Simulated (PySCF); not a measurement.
trimethylgallium (C3H9Ga), SMILES [CH3][Ga]([CH3])[CH3]. Heavy atoms are numbered as in [CH3:1][Ga:2]([CH3:3])[CH3:4]. Hydrogens are named by the atom that carries them.

Geometry: PBE0-D3(BJ)/def2-SVP.

Computed with CAM-B3LYP/def2-TZVP (PySCF).

ESP charges are fitted to the potential on shells at 1.4 to 2.0 van der Waals radii. Atomic charges (e), one atom of each kind:

| atom | Löwdin | Mulliken | ESP fit | IAO | meta-Löwdin |
|---|---|---|---|---|---|
| C1 (CH3) | -0.51 | -0.54 | -0.91 | -0.74 | -0.58 |
| Ga2 | 0.37 | 0.46 | 1.08 | 0.91 | 0.68 |
| H on C1 | 0.13 | 0.13 | 0.18 | 0.15 | 0.12 |
